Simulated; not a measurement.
Db+, configuration [Rn] 5f14 6d2 7s1 7d1 (not the ground configuration).

Calculated with a radial shooting solver on a logarithmic mesh with Libxc functionals: Dirac Kohn-Sham, PBEsol, spin-unpolarised, spherical densities, finite nucleus; open shells fill j = l - 1/2 first; Fermi nuclear charge, rms radius 5.96 fm (estimated from 0.836 A^(1/3) + 0.57 fm).

Energy parts (eV):
| part | energy |
|---|---|
| total | -1080550.10 |
| kinetic | 1444955.63 |
| electron-nucleus | -2901603.10 |
| Hartree | 392631.38 |
| exchange-correlation | -16534.02 |

Orbitals (lengths in bohr, moments of r in powers of bohr; r(max) is where P^2 peaks; r(90%) holds 90 % of the orbital's charge):
orbital  occ.  eigenvalue (eV)    r(max)  r(90%)
1s1/2       2        -161038.5  0.006221  0.0209
2s1/2       2        -31738.92   0.03912  0.0729
2p1/2       2        -30821.27   0.02654  0.0621
2p3/2       4        -23253.72   0.03735  0.0784
3s1/2       2        -8347.285    0.1116   0.177
3p1/2       2        -7909.648    0.1022   0.169
3p3/2       4        -6107.294    0.1233   0.199
3d3/2       4        -5420.049   0.09369   0.177
3d5/2       6        -5088.200   0.09903   0.185
4s1/2       2        -2296.572    0.2471   0.368
4p1/2       2        -2088.013    0.2417   0.367
4p3/2       4        -1588.085    0.2810   0.424
4d3/2       4        -1260.749    0.2672   0.423
4d5/2       6        -1174.866    0.2777   0.438
4f5/2       6        -743.6173    0.2295   0.425
4f7/2       8        -719.0881    0.2339   0.433
5s1/2       2        -559.5466    0.4975   0.727
5p1/2       2        -470.2133    0.5049   0.750
5p3/2       4        -334.7880    0.5815   0.869
5d3/2       4        -204.3369    0.6089   0.956
5d5/2       6        -184.6098    0.6320   0.996
6s1/2       2         -95.6994     1.025    1.58
6p1/2       2         -67.2845     1.096    1.75
6p3/2       4         -44.4771     1.309    2.14
5f5/2       6         -37.4046    0.7161    1.38
5f7/2       8         -34.0665    0.7313    1.43
7s1/2       1         -16.1702     2.488    4.03
6d3/2       2         -14.9010     1.708    3.21
6d5/2       0         -13.4379     1.813    3.43
7d3/2       1          -3.8103     6.137    9.58
7d5/2       0          -3.6737     6.365    9.85

The highest occupied level is 7d3/2 at -3.810 eV. The configuration is held as typed, so some empty levels lie below it. The density falls to 0.001 e/bohr^3 at r = 4.46 bohr. Summed over all electrons, <r^2> = 110.2 bohr^2, which gives a Langevin (diamagnetic) susceptibility term of -87.3 x 10^-6 cm^3/mol. The electron density at the nucleus is 1.875e+07 e/bohr^3.

Cost: the calculation behind this needed 0.21 s on one thread (processor not recorded).
